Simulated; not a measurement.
Co(methallyl)(CO)3 (C7H7CoO3) was relaxed with PBE-D4 (def2-SVP) in these states: charge +1 doublet, charge -1 doublet, neutral singlet, neutral triplet. The geometries follow in no particular order.

A:

```tsv
atom	x (Å)	y (Å)	z (Å)
Co1	0.615	-0.087	1.046
C2	-1.762	0.858	-0.329
C3	-0.755	-0.041	-0.739
C4	0.038	0.282	-1.996
C5	-0.582	-1.332	-0.133
H6	-2.428	0.610	0.511
H7	-1.801	1.882	-0.732
H8	-0.544	0.011	-2.908
H9	0.276	1.364	-2.061
H10	0.996	-0.273	-2.017
H11	-1.410	-1.740	0.470
H12	-0.022	-2.093	-0.703
C13	1.993	-1.161	0.956
O14	2.905	-1.907	0.895
C15	-0.186	-0.165	2.617
O16	-0.593	-0.234	3.721
C17	1.352	1.499	0.772
O18	1.908	2.527	0.630
```

B:

```csv
atom,x (Å),y (Å),z (Å)
Co1,0.721,-0.669,0.125
C2,0.606,1.416,0.267
C3,-0.675,0.790,0.146
C4,-1.574,0.980,-1.050
C5,-0.978,-0.111,1.215
H6,0.998,1.683,1.260
H7,0.981,2.035,-0.564
H8,-2.276,1.822,-0.864
H9,-0.995,1.223,-1.962
H10,-2.182,0.077,-1.251
H11,-0.634,0.108,2.237
H12,-1.887,-0.731,1.152
C13,-0.054,-2.200,-0.295
O14,-0.566,-3.210,-0.548
C15,1.867,-1.014,1.474
O16,2.627,-1.278,2.309
C17,1.686,-0.517,-1.347
O18,2.335,-0.403,-2.302
```

C:

```xyz
18

Co    0.472    1.004   -0.227
C     0.588   -1.747    0.705
C    -0.437   -1.032    0.066
C    -1.757   -0.823    0.790
C    -0.329   -0.575   -1.295
H     1.514   -2.011    0.171
H     0.501   -2.041    1.762
H    -2.444   -1.666    0.563
H    -1.626   -0.782    1.889
H    -2.267    0.106    0.465
H     0.436   -1.031   -1.945
H    -1.253   -0.283   -1.821
C     0.046    2.359   -1.347
O    -0.264    3.191   -2.092
C     2.206    0.840   -0.673
O     3.311    0.725   -1.004
C     0.579    1.642    1.475
O     0.723    2.124    2.518
```

D:

```xyz
18

Co   -0.205    0.113    0.888
C     0.830   -1.287   -0.345
C     0.416   -0.143   -1.084
C    -0.716   -0.225   -2.072
C     0.908    1.113   -0.633
H     1.832   -1.328    0.112
H     0.359   -2.263   -0.544
H    -0.270   -0.360   -3.083
H    -1.376   -1.095   -1.895
H    -1.318    0.703   -2.111
H     1.914    1.196   -0.191
H     0.499    2.043   -1.059
C    -1.116    1.630    1.330
O    -1.675    2.589    1.614
C     1.080    0.229    2.208
O     1.872    0.301    3.031
C    -1.209   -1.195    1.668
O    -1.826   -2.021    2.166
```

Judge from the bond lengths which geometry belongs to which state (an estimate).

A is the charge -1 doublet (Co1–C2 2.903 Å, Co1–C3 2.250 Å, Co1–C15 1.765 Å); B is the neutral singlet (Co1–C2 2.094 Å, Co1–C3 2.020 Å, Co1–C15 1.804 Å); C is the neutral triplet (Co1–C2 2.907 Å, Co1–C3 2.249 Å, Co1–C15 1.799 Å); D is the charge +1 doublet (Co1–C2 2.134 Å, Co1–C3 2.083 Å, Co1–C15 1.845 Å).

At PBE-D4/def2-SVP the highest occupied level of the relaxed charge -1 doublet lies above zero (up to 0.88 eV). By energy differences its removal costs 0.60 eV (each at its own geometry, to the charge 0 singlet, at PBE0-D4/def2-TZVP). The restricted singlet is unstable towards broken spin symmetry in Hartree–Fock (as tested in another run); at PBE-D4/def2-SVP this wasn't settled. At PBE0-D4/def2-TZVP a singlet lies 1.12 eV below the neutral triplet.

Time and hardware: 4 timed runs behind this (PBE-D4/def2-SVP relaxation; inputs of 18 atoms) needed 23 to 56 s of wall time each, on one NVIDIA H100 GPU, with 2 threads of AMD EPYC 7R13. Launch command: `dft run in.yaml --threads 2 --pin off --events-out ev --progress --plain --max-ram 32768MiB --backend cuda --devices 0, --max-vram 18GiB`. The hosts and some GPUs were shared, so the times are rough. The program was a development build.
